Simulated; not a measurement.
Results of a calculation; reference values are marked as such.
The actinium ion Ac54+, configuration [Ar] 3d10 4s2 4p5.

Level of theory: scalar-relativistic Kohn-Sham, SCAN, spin-polarised, spherical densities, finite nucleus; open shells are filled with parallel spins first (spin-orbit coupling, left out, can overturn this in heavy ions); meta-GGA in the generalised Kohn-Sham scheme; Fermi nuclear charge, rms radius 5.6697 fm (a radial shooting solver on a logarithmic mesh with Libxc functionals).

Energy parts (hartree):
part                       energy
total                 -23453.3314
kinetic                27539.5433
electron-nucleus      -54926.0928
Hartree                 4259.8887
exchange-correlation    -326.6706

Orbitals (lengths in bohr, moments of r in powers of bohr; r(max) is where P^2 peaks):
orbital  occ.  eigenvalue (hartree)       <r^4>  <1/r>      <r>    r(max)
1s up       1             -4045.949   2.335e-07  115.7  0.01433  0.008615
1s down     1             -4045.899   2.335e-07  115.7  0.01433  0.008615
2s up       1             -837.0968  0.00003226  27.30  0.06011   0.05074
2s down     1             -837.0636  0.00003225  27.30  0.06011   0.05074
2p up       3             -720.6988  0.00002842  23.19  0.05553   0.04299
2p down     3             -720.6490  0.00002841  23.19  0.05553   0.04300
3s up       1             -286.5577    0.001069  10.25   0.1530    0.1424
3s down     1             -286.5203    0.001069  10.25   0.1530    0.1424
3p up       3             -253.5046    0.001217  9.094   0.1556    0.1439
3p down     3             -253.4576    0.001216  9.093   0.1556    0.1439
3d up       5             -224.3594   0.0009061  8.457   0.1408    0.1172
3d down     5             -224.3022   0.0009052  8.457   0.1408    0.1172
4s up       1             -136.6681     0.01525  4.959   0.3056    0.3017
4s down     1             -136.4097     0.01527  4.959   0.3056    0.3019
4p up       3             -124.3312     0.01825  4.524   0.3176    0.3145
4p down     2             -124.0756     0.01827  4.523   0.3177    0.3145

The highest occupied level is 4p down at -3376.3 eV. The electron density at the nucleus is 5.314e+06 e/bohr^3 (large components only).

Time and hardware: the run behind this needed 0.15 s on one thread (processor not recorded).
